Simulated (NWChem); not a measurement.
```csv
,SMILES,formula,geometry optimised at
A,C[SiH2]N=C=O,C2H5NOSi,PBE-D3(BJ)/def2-SVP
B,C=C1C=CC=N1,C5H5N,B3LYP/6-31G* (spherical d)
C,C=C[SiH2]F,C2H5FSi,PBE-D3(BJ)/def2-SVP
D,FBC,CH4BF,PBE0/def2-SVP
```

Problem. Rank by dipole moment, lowest first, as NWChem gives it at B3LYP/6-31G*. Flexible species stand in one conformer each, which need not be the lowest.

Solution. D (1.10 D), C (1.65 D), B (1.96 D), A (2.72 D)
